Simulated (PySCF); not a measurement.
## Levels of Ac(58+) from EOM-EA-GCCSD

Reference: closed-shell Ac(59+), [Ar] 3d10 4s2; one electron is added. Calculated with PySCF 2.14, two-component X2C-1e with screened spin-orbit coupling, an even-tempered Gaussian basis (18 s from 4.4 bohr⁻², ratio 2.6; 15 p from 5.7 bohr⁻², ratio 2.6; 10 d from 5.7 bohr⁻², ratio 2.6; 6 f from 5.9 bohr⁻², ratio 2.8); frozen [Ar]; the 90 highest virtual spinors dropped; of the others 68 kept and the rest restored at second order. No Breit or QED terms. Binding energies in eV.

| level | Koopmans | second order | EOM-CCSD |
| --- | --- | --- | --- |
| 4p1/2 | 3893.1 | 3894.7 | 3894.4 |
| 4p3/2 | 3627.6 | 3629.6 | 3629.6 |

For comparison, the ionisation energy of Ac(58+) is 3893 ± 6 eV (theoretical estimate listed by NIST; NIST Atomic Spectra Database, ionization energies).

The PySCF run behind this took 8.3 s on one thread of Intel Xeon Platinum 8259CL. The host was shared with other jobs, which can slow a run. Work shared with other runs, such as the integrals, isn't counted.
